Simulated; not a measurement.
Species: the ytterbium ion Yb+. Configuration: [Xe] 4f14 6s0.75 7s0.25 (fractional occupations, a model configuration).

Method: Dirac Kohn-Sham, PBEsol, spin-unpolarised, spherical densities, finite nucleus; Fermi nuclear charge, rms radius 5.3108 fm; computed with a radial shooting solver on a logarithmic mesh with Libxc functionals.

Energy parts (eV):
total: -382853.47
kinetic: 425165.46
electron-nucleus: -950243.49
Hartree: 150116.49
exchange-correlation: -7891.93

Orbitals (lengths in bohr, moments of r in powers of bohr):
orbital  occ.  eigenvalue (eV)      <r^2>   <1/r>
1s1/2       2        -61134.19  0.0005303   80.59
2s1/2       2        -10358.60   0.008157   19.46
2p1/2       2        -9882.992   0.005862   19.44
2p3/2       4        -8836.606   0.007074   16.69
3s1/2       2        -2340.391    0.05364   7.131
3p1/2       2        -2130.067    0.04948   7.049
3p3/2       4        -1908.000    0.05623   6.343
3d3/2       4        -1549.178    0.04403   6.233
3d5/2       6        -1500.640    0.04589   6.062
4s1/2       2        -466.2481     0.2692   2.985
4p1/2       2        -381.1125     0.2801   2.876
4p3/2       4        -330.7712     0.3178   2.629
4d3/2       4        -190.5940     0.3563   2.406
4d5/2       6        -181.4304     0.3713   2.346
4f5/2       6         -11.4642     0.8237   1.751
4f7/2       8         -10.1455     0.8837   1.716
5s1/2       2         -62.6140      1.649   1.105
5p1/2       2         -39.6059      2.127  0.9669
5p3/2       4         -33.4806      2.510  0.8793
6s1/2    0.75          -9.8026      13.71  0.3619
7s1/2    0.25          -3.5093      74.77  0.1540

The highest occupied level is 7s1/2 at -3.509 eV. The density falls to 0.001 e/bohr^3 at r = 4.11 bohr. Summed over all electrons, <r^2> = 65.54 bohr^2, which gives a Langevin (diamagnetic) susceptibility term of -51.9 x 10^-6 cm^3/mol.

Run time: the calculation behind this took 0.19 s of wall time on one thread (processor not recorded).
